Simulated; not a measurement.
Reaction (ligand exchange at the In–O bond): `C[O][In]([OH])[O]C(C)C` + H₂S → `C[O][In]([SH])[O]C(C)C` + H₂O

Computed with an electronic-structure code on PBE0-D4/def2-TZVP structures; ΔE is electronic, products minus reactants. CCSD(T)/CBS adds triple-zeta CCSD(T) − MP2 to the extrapolated MP2 energy (def2 sets, frozen cores). This one scheme is used for every species. Functionals use def2-TZVPP. def2 core potentials past Kr. For In outer-core shells are correlated without core-valence functions, which leaves a few kJ/mol of doubt a bond. One conformer a species, not always the lowest.

| level | ΔE (kJ/mol) | difference from CCSD(T)/CBS |
| --- | --- | --- |
| LDA (SPW92) | -69.9 | -1.9 |
| r2SCAN0-D4 | -74.3 | -6.3 |
| BHLYP-D4 | -72.8 | -4.8 |
| B2PLYP | -62.8 | 5.2 |
| revPBE | -62.6 | 5.4 |
| r2SCANh | -69.1 | -1.1 |
| RPA@PBE/def2-TZVPP | -59.7 | 8.3 |
| MP2/def2-SVP | -59.9 | 8.1 |
| CCSD(T)/def2-TZVPP | -66.1 | 1.9 |
| MP2/CBS(def2) | -72.1 | -4.1 |
| CCSD(T)/CBS | -68.0 | 0 |

Largest T1 diagnostic among the species: 0.016.

Leaving LDA and LC-ωPBE aside and taking each functional with its dispersion term where it has one, the values, not all of them listed here, spread over 14.8 kJ/mol, from HSE06-D4 to BLYP-D4. LDA lies −5.4 kJ/mol from PBE without D4. The D4 term adds −5.2 kJ/mol with B3LYP and −3.2 kJ/mol with PBE0; it sums over pairs of atoms, weighted by their polarisabilities, and B3LYP, whose exchange is more repulsive, gets the larger term. From BLYP to BHLYP (50 % exact exchange), in def2-TZVPP and without D4, ΔE moves by −12.0 kJ/mol.

B3LYP here is the variant with VWN-RPA as its local correlation; programs differ in this.

CCSD(T)/CBS has its own doubt, a few kJ/mol and more with outer-core shells, so smaller differences from it don't rank the levels.

Wall times of runs on species here (3 to 19 atoms): PBE0-D4/def2-TZVP vibrational analysis (2 runs), 0.8 to 2.9 s each on 2 threads; CCSD(T)/def2-TZVPP single point (4 runs), 0.3 to 41 s each on 2 to 4 threads, plus one NVIDIA H100 GPU for 2 of the runs. The processor was AMD EPYC 7R13 (where recorded). Some hosts and some GPUs were shared with other jobs. The program was a development build.
